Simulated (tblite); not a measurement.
All values are computed: GFN2-xTB (tblite) harmonic vibrations without scaling, gas phase. The method is semi-empirical: single wavenumbers can be off by several per cent or more. Modes of hydrogen on silicon can be 10 to 20 % off. One conformer each. Thermal functions are those of the rigid rotor and harmonic oscillator, without mixing of conformers.

Problem. Order these by their heat capacity Cp at 200 K, highest first (cal/(mol K)).
A. `C=Cc1nc(OC[SiH3])no1`
B. `C[C@@H]1C[P@@]1(=O)C1=COC=C1`
C. `C=C1C[C@@H](CCl)[Si@@H]1F`
D. `COC(=O)C1=CN=CN1[SiH3]`

Solution. A (30.5), D (29.7), B (28.6), C (26.7).

```json
{"SMILES": "C=Cc1nc(OC[SiH3])no1", "atoms": "18", "mass (u)": "156.04", "symmetry number": "1", "modes under 300 cm⁻¹": "8", "ZPE (kcal/mol)": "77.0", "S translation (cal/(mol K))": "39.1", "S rotation": "28.9", "S vibration": "23.5", "S": "91.5", "Cp": "30.5"}
{"SMILES": "COC(=O)c1cncn1[SiH3]", "atoms": "18", "mass (u)": "156.04", "symmetry number": "1", "modes under 300 cm⁻¹": "7", "ZPE (kcal/mol)": "78.7", "S translation (cal/(mol K))": "39.1", "S rotation": "28.8", "S vibration": "19.3", "S": "87.1", "Cp": "29.7"}
{"SMILES": "C[C@@H]1C[P@@]1(=O)c1ccoc1", "atoms": "19", "mass (u)": "156.03", "symmetry number": "1", "modes under 300 cm⁻¹": "7", "ZPE (kcal/mol)": "90.5", "S translation (cal/(mol K))": "39.1", "S rotation": "28.7", "S vibration": "18.6", "S": "86.4", "Cp": "28.6"}
{"SMILES": "C=C1C[C@@H](CCl)[Si@@H]1F", "atoms": "16", "mass (u)": "150.01", "symmetry number": "1", "modes under 300 cm⁻¹": "6", "ZPE (kcal/mol)": "72.5", "S translation (cal/(mol K))": "39.0", "S rotation": "28.6", "S vibration": "19.0", "S": "86.5", "Cp": "26.7"}
```

Entropies and Cp are for 200 K and 1 bar.

Time and hardware: 4 timed runs behind this (GFN2-xTB harmonic vibrations; inputs of 16 to 19 atoms) needed 0.65 to 2.1 s of wall time each, on one thread of various Arm Neoverse and Intel Xeon processors. The hosts were shared with other jobs, which can slow a run.
